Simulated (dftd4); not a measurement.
C$_{7}$H$_{7}$O, charge -1, singlet, geometry from GFN2-xTB (a state made from the parent by changing its charge); D4 for wb97x in dftd4.

The dftd4 input:
```
$ dftd4 mol.xyz --func wb97x --charge -1 --json dftd4.json --noedisp

# file mol.xyz
15

C     -2.80440527    -0.31983126    -0.10487125
C     -1.31030712    -0.14421460    -0.03903161
C     -0.45842550    -1.24544328     0.02167452
C      0.90566386    -1.10456067     0.06658548
C      1.54906595     0.17461857     0.05274247
O      2.80199305     0.31401844     0.09373218
C      0.64213935     1.27991363    -0.01033464
C     -0.72041835     1.11651886    -0.05453417
H     -3.14599719    -1.06490403     0.61780869
H     -3.12362154    -0.65598717    -1.09763053
H     -3.31364917     0.62097561     0.10767569
H     -0.89468189    -2.24362121     0.03570709
H      1.53818816    -1.98539958     0.11611069
H      1.06624796     2.27906348    -0.02166704
H     -1.36230838     1.99571769    -0.10124677
```

What the program printed (banner, timings and long lists left out):

```
                    ____  _____ _____     ____  _  _
      -------------|  _ \|  ___|_   _|---|  _ \| || |------------
     |             | | | | |_    | | ___ | | | | || |_           |
     |             | |_| |  _|   | ||___|| |_| |__   _|          |
     |             |____/|_|     |_|     |____/   |_|            |
     |             ===================================           |
     |            E. Caldeweyher, S. Ehlert & S. Grimme          |
     |          Mulliken Center for Theoretical Chemistry        |
     |                    University of Bonn                     |
      -----------------------------------------------------------

Rational (Becke-Johnson) damping: wb97x-D4-ATM
---------------------
  s6         1.0000
  s8         0.5093
  s9         1.0000
  a1         0.0662
  a2         5.4487
 alp        16.0000
--------------------

Dispersion energy:      -3.1203195403847E-02 Eh

[Info] JSON dump of results written to 'dftd4.json'
```
